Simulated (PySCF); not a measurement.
PySCF was given this input for GeBr₂ with one Ge–Br bond stretched to 1.6 times its length. The run is a spin-restricted singlet; no open-shell solution was tried, and one may lie lower at this stretch.
```python
from pyscf import gto, scf, dft

mol = gto.Mole()
mol.atom = '''
    Ge    0.01682949    0.00687689    1.03311619
    Br    1.00009172   -1.51961211   -0.47860423
    Br   -1.63486358    2.41719334   -1.36540434
'''
mol.basis = 'def2-sv(p)'
mol.verbose = 4
mol.build()

mf = dft.RKS(mol)
mf.xc = 'pbe'
mf = mf.density_fit(auxbasis='def2-universal-jkfit')
mf.kernel()
```

Task: What number of basis functions does DF-PBE/def2-SV(P) (PySCF) give?

Result: 96

Task: Predict the HOMO energy from DF-PBE/def2-SV(P).

Result: -5.28 eV

Task: Give the total energy at the level DF-PBE/def2-SV(P).

Result: -7223.3519 Eh

Task: Roughly what does it cost on one core?

Result: very roughly 40 core-seconds.
